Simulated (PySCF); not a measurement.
Compound: C6H6F3P.
SMILES: `FC(F)(F)C1C=CPC=C1`

Torsions of this conformer, `[F:1][C:2]([F:3])([F:4])[CH:5]1[CH:6]=[CH:7][PH:8][CH:9]=[CH:10]1`: F1–C2–C5–C6 64°.

The closed-shell ground state was solved at several levels (PySCF, density fitting, gas phase, non-relativistic). The structure is a single PBE0-D3(BJ)/def2-SVP conformer in the gas phase; no vibrational or solvent corrections.

```tsv
level	basis functions	HOMO (eV)	LUMO (eV)	gap (eV)	dipole (D)
CAM-B3LYP/def2-SVPD	261	-7.97	0.42	8.39	1.52
wB97X-D/pcSseg-1	207	-8.53	1.17	9.70	1.37
```

Problem. Estimate the row for PBE0/pcSseg-1, a basis of 207 functions; the other rows only guide the guess.

Solution. HOMO -6.74 eV, LUMO -0.63 eV, gap 6.11 eV, dipole 1.36 D.

Problem. Over all these levels, which gives the widest orbital gap and which the narrowest?

Solution. wB97X-D/pcSseg-1 (range-separated hybrid) has the widest, 9.70 eV, and PBE0/pcSseg-1 (global hybrid, 25 % exact exchange) the narrowest, 6.11 eV. The two share the basis. From the narrowest to the widest the HOMO moves by -1.79 eV and the LUMO by +1.80 eV.

Problem. How far do the dipole and the HOMO energy spread over the levels?

Solution. The dipole runs from 1.36 to 1.52 D (mean 1.42 D) and the HOMO from -8.53 to -6.74 eV.

Wall-clock times with 16 atoms in the input: PBE0/pcSseg-1 NMR shielding, 41 s; wB97X-D/pcSseg-1 NMR shielding, 51 s; TDDFT CAM-B3LYP/def2-SVPD, 3.2 min. They ran on one thread of Arm Neoverse V2. This isn't a like-for-like benchmark. The hosts were shared with other jobs.
